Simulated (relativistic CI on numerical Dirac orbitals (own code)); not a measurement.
Charge states of protactinium

Calculated at this level of theory: Dirac-Coulomb-Breit CI, orbitals from a KLI potential per configuration, QED by a radiative potential, valence Slater integrals scaled by 0.9 (own radial code, finite nucleus).

Each species is treated in one configuration, given outside its closed core. Radial values are for the open shell of highest l, unscaled and averaged over j; ζ includes the Breit term. Labels give the leading LS character, summed over repeated terms.

```tsv
Ion	Configuration	Its lowest level	LS weight (%)	ζ (cm⁻¹)	g_J	g√(J(J+1))	⟨r⟩ (bohr)	⟨r²⟩ (bohr²)
Pa²⁴⁺	4d¹⁰4f¹⁴5s²5p⁵	²P°3/2	100	327500	1.332	2.58	0.7005	0.5485
Pa²⁵⁺	4d¹⁰4f¹⁴5s²5p⁴	³P2	69	333900	1.345	3.29	0.6952	0.5403
Pa²⁶⁺	4d¹⁰4f¹⁴5s²5p³	J = 3/2 (mixed)	47	340300	1.362	2.64	0.6901	0.5323
Pa²⁷⁺	4d¹⁰4f¹⁴5s²5p²	³P0	70	346700		0.00	0.685	0.5245
Pa²⁸⁺	4d¹⁰4f¹⁴5s²5p	²P°1/2	100	353200	0.662	0.57	0.6799	0.5168
Pa²⁹⁺	4d¹⁰4f¹⁴5s²	¹S0	100			0.00		
Pa³⁰⁺	4d¹⁰4f¹⁴5s	²S1/2	100		1.998	1.73	0.622	0.431
Pa³¹⁺	4d¹⁰4f¹⁴	¹S0	100			0.00		
Pa³²⁺	4d¹⁰4f¹³	²F°7/2	100	24500	1.138	4.52	0.3416	0.1346
Pa³³⁺	4d¹⁰4f¹²	³H6	96	25120	1.154	7.48	0.3379	0.1314
Pa³⁴⁺	4d¹⁰4f¹¹	⁴I°15/2	84	25760	1.172	9.36	0.3342	0.1284
Pa³⁵⁺	4d¹⁰4f¹⁰	⁵I8	61	26410	1.188	10.08	0.3307	0.1255
Pa³⁶⁺	4d¹⁰4f⁹	J = 15/2 (mixed)	43	27070	1.220	9.74	0.3273	0.1227
Pa³⁷⁺	4d¹⁰4f⁸	J = 6 (mixed)	34	27750	1.301	8.43	0.3239	0.1201
Pa³⁸⁺	4d¹⁰4f⁷	J = 7/2 (mixed)	27	28430	1.530	6.07	0.3207	0.1175
Pa³⁹⁺	4d¹⁰4f⁶	J = 0 (mixed)	42	29130		0.00	0.3175	0.115
Pa⁴⁰⁺	4d¹⁰4f⁵	J = 5/2 (mixed)	36	29840	0.689	2.04	0.3144	0.1127
Pa⁴¹⁺	4d¹⁰4f⁴	J = 4 (mixed)	49	30570	0.739	3.31	0.3114	0.1104
Pa⁴²⁺	4d¹⁰4f³	⁴I°9/2	64	31300	0.801	3.98	0.3085	0.1082
Pa⁴³⁺	4d¹⁰4f²	³H4	81	32050	0.837	3.74	0.3056	0.1061
Pa⁴⁴⁺	4d¹⁰4f	²F°5/2	100	32810	0.850	2.52	0.3028	0.104
Pa⁴⁵⁺	4d¹⁰	¹S0	100			0.00		
Pa⁴⁶⁺	4d⁹	²D5/2	100	165900	1.193	3.53	0.322	0.1187
Pa⁴⁷⁺	4d⁸	³F4	85	168200	1.205	5.39	0.3201	0.1173
```

Timing: 24 timed runs behind this took 0.06 to 0.15 s of wall time each (median 0.09 s), on one thread (processor not recorded).
